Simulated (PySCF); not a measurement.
In(Cl)2(OH)(NH3) (Cl2H4InNO), SMILES N.[OH][In]([Cl])[Cl] (of its parts, which are bonded in the computed structure), neutral, multiplicity 1.

The structure is a stationary point at B3LYP-D3(BJ)/def2-SVP. The structure was generated by enumeration; whether it is a known compound was not checked. The def2 effective core potentials stand for the cores of In; spin–orbit coupling is left out. The values are those of a single conformer.

Two levels are set side by side: TDDFT-PBE/def2-SVPD (PySCF) and TDDFT-CAM-B3LYP/def2-SVPD (PySCF). Vertical, same geometry. The lowest singlet is HOMO→LUMO 98 % with PBE and HOMO→LUMO 78 % with the other functional; states are paired by order. Differences are taken from unrounded values.

```tsv
quantity	TDDFT-CAM-B3LYP
lowest singlet excitation (eV)	5.41
lowest triplet excitation (TDA) (eV)	4.95
first bright state (f over 0.05) (eV)	5.73
its oscillator strength	0.06
```

Task: What does TDDFT-PBE give, and how far is it from TDDFT-CAM-B3LYP? (The exact figures need the calculation; the answer reports its results.)

Result: 
```csv
quantity,TDDFT-PBE,TDDFT-PBE minus TDDFT-CAM-B3LYP
lowest singlet excitation (eV),4.21,-1.20
lowest triplet excitation (TDA) (eV),3.88,-1.07
first bright state (f over 0.05) (eV),5.64,-0.08
its oscillator strength,0.07,0.01
```

A lower first singlet is the usual sign of a functional without exact exchange. Differences between two approximate levels are no errors against the true value.

Rough cost on one machine, each run with all the roots and properties that it gave: TDDFT-CAM-B3LYP against TDDFT-PBE about 6 times.
